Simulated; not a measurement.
All-electron atom: U51+ in [Kr] 4d5.

Calculated with a radial shooting solver on a logarithmic mesh with Libxc functionals: non-relativistic Kohn-Sham, TPSS, spin-polarised, spherical densities, point nucleus; open shells are filled with parallel spins first (spin-orbit coupling, left out, can overturn this in heavy ions); meta-GGA in the generalised Kohn-Sham scheme; relativity is left out, which matters for an element this heavy.

Energy parts (eV):
part                       energy
total                  -647584.24
kinetic                 647519.50
electron-nucleus      -1419355.02
Hartree                 133202.94
exchange-correlation     -8951.66

Orbitals (lengths in bohr, moments of r in powers of bohr; <r^-3> diverges for s and p1/2; r(max) is where P^2 peaks):
| orbital | occ. | eigenvalue (eV) | <r^-3> | r(max) |
|---|---|---|---|---|
| 1s up | 1 | -103089.3 | - | 0.01091 |
| 1s down | 1 | -103089.3 | - | 0.01091 |
| 2s up | 1 | -20008.70 | - | 0.05902 |
| 2s down | 1 | -20000.43 | - | 0.05901 |
| 2p up | 3 | -19439.00 | 28130 | 0.04570 |
| 2p down | 3 | -19432.85 | 28150 | 0.04569 |
| 3s up | 1 | -6876.615 | - | 0.1584 |
| 3s down | 1 | -6873.616 | - | 0.1584 |
| 3p up | 3 | -6608.668 | 6571 | 0.1484 |
| 3p down | 3 | -6605.224 | 6575 | 0.1484 |
| 3d up | 5 | -6118.365 | 1191 | 0.1156 |
| 3d down | 5 | -6111.827 | 1190 | 0.1157 |
| 4s up | 1 | -3267.402 | - | 0.3275 |
| 4s down | 1 | -3249.547 | - | 0.3276 |
| 4p up | 3 | -3143.817 | 2162 | 0.3220 |
| 4p down | 3 | -3125.576 | 2147 | 0.3222 |
| 4d up | 5 | -2924.016 | 378.6 | 0.3048 |
| 4d down | 0 | -2905.107 | 377.7 | 0.3049 |

The highest occupied level is 4d up at -2924.0 eV. Spin moment in Bohr magnetons: 5. Summed over all electrons, <r^2> = 2.029 bohr^2, which gives a Langevin (diamagnetic) susceptibility term of -1.61 x 10^-6 cm^3/mol. The density falls to 0.001 e/bohr^3 at r = 0.88 bohr.

The run behind this needed 0.13 s on one thread (processor not recorded).
